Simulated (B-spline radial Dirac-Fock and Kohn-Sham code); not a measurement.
**How core holes in Fr⁷⁺ decay**

System: Fr⁷⁺, configuration 1s2 2s2 2p6 3s2 3p6 3d10 4s2 4p6 4d10 4f14 5s2 5p6 5d10 6s2.

These are calculated numbers from a B-spline atomic structure program; the model is a relativistic independent-particle model: LDA orbitals of the hole state, radiative multipoles to third order, Auger rates from the Coulomb interaction with a continuum orbital, Dirac-Fock energies.

Partial widths are in eV. Coster-Kronig decay leaves a hole in the same principal shell; its rates are the weakest part of the model, often 1.5 to 2.5 times too large and more for N holes. Holes without an open Auger channel, or with an unreliable SCF state, are not listed.

| hole | radiative | Auger | Coster-Kronig | total | fluorescence yield | lifetime (fs) |
| --- | --- | --- | --- | --- | --- | --- |
| 1s | 72.4 | 1.88 | 0 | 74.3 | 0.975 | 0.00886 |
| 2s | 1.84 | 2.16 | 11.1 | 15.1 | 0.121 | 0.0435 |
| 2p1/2 | 3.20 | 3.05 | 0.812 | 7.05 | 0.453 | 0.0933 |
| 2p3/2 | 2.75 | 4.30 | 0 | 7.04 | 0.390 | 0.0934 |
| 3s | 0.0791 | 1.48 | 16.9 | 18.5 | 0.00428 | 0.0356 |
| 3p1/2 | 0.0897 | 1.57 | 12.1 | 13.7 | 0.00653 | 0.0479 |
| 3p3/2 | 0.0984 | 2.10 | 7.59 | 9.79 | 0.0100 | 0.0672 |
| 3d3/2 | 0.123 | 2.89 | 0.00387 | 3.01 | 0.0407 | 0.218 |
| 3d5/2 | 0.115 | 3.07 | 0 | 3.18 | 0.0360 | 0.207 |
| 4s | 0.00374 | 0.329 | 8.73 | 9.07 | 0.000412 | 0.0726 |
| 4p1/2 | 0.00543 | 0.330 | 12.1 | 12.5 | 0.000436 | 0.0529 |
| 4p3/2 | 0.00384 | 0.368 | 6.41 | 6.78 | ? | ? |
| 4d3/2 | 0.00288 | 0.509 | 4.14 | 4.65 | 0.000619 | 0.142 |
| 4d5/2 | 0.00232 | 0.570 | 4.52 | 5.09 | 0.000456 | 0.129 |
| 4f5/2 | 6.19e-05 | 0.0593 | 0 | 0.0594 | 0.00104 | 11.1 |
| 4f7/2 | 5.70e-05 | 0.0545 | 0 | 0.0545 | 0.00104 | 12.1 |

**Question.** What are the fluorescence yield and the lifetime of the 4p3/2 hole?

**Answer.** The yield is the radiative width over the total, 0.000566, and the lifetime is ħ/Γ = 0.0971 fs.
